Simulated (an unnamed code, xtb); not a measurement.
**C2H3AlF2: which of two structures lies lower**

Structure X is a singlet given by its coordinates and structure Y is `F/C=[CH]\[AlH][F]`, a singlet. Both are isolated molecules in the gas phase, relaxed with PBE0-D3(BJ)/pcseg-1; the shapes shown needn't be the lowest conformers.

X (Å):

```yaml
atoms:
  - { symbol: C, position_ang: [-0.0547, 0.2110, 1.5343] }
  - { symbol: C, position_ang: [-0.9844, -0.4500, 2.1885] }
  - { symbol: Al, position_ang: [-1.0946, 0.8919, 0.0179] }
  - { symbol: F, position_ang: [-2.2563, -0.3890, 1.5912] }
  - { symbol: F, position_ang: [-1.7207, 2.4407, 0.1411] }
  - { symbol: H, position_ang: [0.9657, 0.2349, 1.9080] }
  - { symbol: H, position_ang: [-1.0380, -1.0494, 3.0945] }
  - { symbol: H, position_ang: [-1.2643, 0.1409, -1.3563] }
```

Close contacts (Å): C1–C2 1.31, C1–Al3 1.96, C2–Al3 2.55, C2–F4 1.41, Al3–F5 1.68, C1–H6 1.09, C2–H7 1.09, Al3–H8 1.58.

Y (Å):

```xyz
8

C     0.5717   -0.5323    2.0892
C    -0.0707   -0.0947    1.0131
Al    0.7871    0.7630   -0.4944
F     1.9032   -0.4116    2.2211
F    -0.2632    1.2129   -1.7208
H     0.1457   -1.0217    2.9672
H    -1.1508   -0.2553    1.0336
H     2.3168    1.0770   -0.6922
```

Problem. Estimate which is lower in electronic energy at CCSD(T)/def2-SVP + ΔMP2/def2-TZVPP, and by roughly how much.

Solution. Too close to call at this level: CCSD(T)/def2-SVP + ΔMP2/def2-TZVPP gives E(Y) − E(X) = −0.75 kcal/mol.

The same difference at several levels:

| level | geometry | E(Y) − E(X) (kcal/mol) | departure from the last row (kcal/mol) | job, with rough time for the two |
| --- | --- | --- | --- | --- |
| PBE0-D3(BJ)/pcseg-1 | PBE0-D3(BJ)/pcseg-1 | −1.80 | −1.05 | optimisation, 49 s |
| HF/def2-SVP | PBE0-D3(BJ)/pcseg-1 | −2.88 | −2.13 | part of the CCSD(T) run |
| MP2/def2-SVP | PBE0-D3(BJ)/pcseg-1 | −0.08 | +0.68 | part of the CCSD(T) run |
| CCSD(T)/def2-SVP | PBE0-D3(BJ)/pcseg-1 | −0.03 | +0.72 | single point |
| CCSD(T)/def2-SVP + ΔMP2/def2-TZVPP | PBE0-D3(BJ)/pcseg-1 | −0.75 |  | single point, 22 s |

The largest departure from CCSD(T)/def2-SVP + ΔMP2/def2-TZVPP is that of HF/def2-SVP, 2.13 kcal/mol. Levels run at GFN2-xTB geometries aren't shown. The last row adds to CCSD(T) the change of the MP2 difference between the two basis sets, here −0.72 kcal/mol.

With harmonic frequencies from PBE0-D3(BJ)/pcseg-1 (ideal gas, rigid rotor, one conformer each, 200 K, 1 atm): on the last row, ΔE + ΔZPE = −0.28 kcal/mol. A mode under 50 cm⁻¹ makes harmonic enthalpies and free energies unreliable, so none is given.

The correlated steps freeze 9 core orbitals. Run with the unnamed code; the last row on 1 thread of Intel(R) Xeon(R) 6975P-C (Granite Rapids) on a shared host.

Timing: 14 timed runs behind this (inputs of 8 atoms), on one thread of Intel Xeon 6975P-C (Granite Rapids). The machines were shared, so the times are rough. The unnamed code was a development build.
